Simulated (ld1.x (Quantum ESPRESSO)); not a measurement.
Pseudopotential generation for Po (Z = 84): TM, LDA (PZ), scalar-relativistic.

| Item | Value |
| --- | --- |
| Element | Po (Z = 84) |
| Generator | ld1.x (Quantum ESPRESSO) 7.5 |
| Type | norm-conserving Troullier–Martins (Kleinman–Bylander form) |
| Functional | LDA (PZ) |
| Relativity | scalar-relativistic |
| Frozen core | [Xe] 4f14 5d10 |
| Valence charge | 6 |
| Reference configuration | 6s2 6p3 (charge +1) |
| Partial waves | 6s (bound): rc 1.55 bohr; 6p (bound): rc 2.10 bohr; 6d channel at -0.1 Ry: rc 1.65 bohr |
| Local potential | all-electron potential smoothed inside 1.20 bohr (lloc = -1) |
| Core correction | Bessel-smoothed model core, default radius (core density twice the valence density) |

All-electron outer shells of the reference configuration (LDA (PZ), scalar-relativistic, ld1.x):

```
shell  level (eV)  outermost node (bohr)  outermost maximum (bohr)
   6s      -25.31                   0.96                      1.77
   6p      -13.22                   1.10                      2.24
```

Calculated quality:

| Quantity | Value |
| --- | --- |
| Cutoffs needed | 40 Ry and 100 Ry (the cutoffs (Ry, on a coarse ladder) from which the occupation-weighted sum of valence levels, in a spherical-Bessel basis at the reference potential, stays within 10 and 1 mRy of its value at 400 Ry) |
| Ghost test | ghost states, extra bound levels that the all-electron valence spectrum of the same l lacks: s at -253.1 eV, p at -131.5 eV, d at -82.6 eV, d at -9.3 eV; a true bound ghost makes a file unfit for plane-wave use (spherical-Bessel basis up to 400 Ry, 20 bohr box) |
| Largest excitation error | -293 meV (all-electron minus pseudo) for 6s2 6p0, out of 7 test configurations |

Generation and tests took about 2.4 s on one core of a shared server CPU.
